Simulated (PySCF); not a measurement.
The PySCF input:
```python
from pyscf import gto, scf, dft

mol = gto.M(
    atom='''
C    -0.713552    1.302093   -1.060189
Si    1.082099    1.433380   -0.454087
C     1.782380   -0.317695   -0.225378
Si    0.742199   -1.436770    0.903629
C    -1.042503   -1.475596    0.253788
Si   -1.836815    0.236935    0.041029
H    -0.717104    0.892633   -2.070583
H    -1.137088    2.301729   -1.141498
H     1.891354    2.171990   -1.440481
H     1.129665    2.163567    0.820487
H     1.877677   -0.791304   -1.202710
H     2.793211   -0.248921    0.173064
H     1.302497   -2.800373    0.911680
H     0.764337   -0.921297    2.279773
H    -1.655081   -2.072248    0.927599
H    -1.059082   -1.995063   -0.704567
H    -2.007613    0.877617    1.352643
H    -3.165492    0.099222   -0.582722
''',
    basis='sto-3g',
    charge=0,
    spin=0,
    verbose=4,
    max_memory=1800,
)

mf = dft.RKS(mol)
mf.xc = 'b3lyp'
mf = mf.density_fit(auxbasis='def2-universal-jkfit')
mf.kernel()
```

What is the computed number of basis functions (DF-B3LYP/STO-3G (PySCF))?

54

Estimate the dipole moment that DF-B3LYP/STO-3G returns for this input.

0.33 D

Predict the Mulliken (on the basis functions themselves) charges in atom order from DF-B3LYP/STO-3G.

C1 -0.47, Si2 0.64, C3 -0.47, Si4 0.64, C5 -0.47, Si6 0.64, H7 0.06, H8 0.06, H9 -0.14, H10 -0.14, H11 0.06, H12 0.06, H13 -0.14, H14 -0.14, H15 0.06, H16 0.06, H17 -0.14, H18 -0.14

Predict the HOMO-LUMO gap from DF-B3LYP/STO-3G.

13.50 eV

Roughly what does it cost on one core?

around 14 core-seconds (rough).
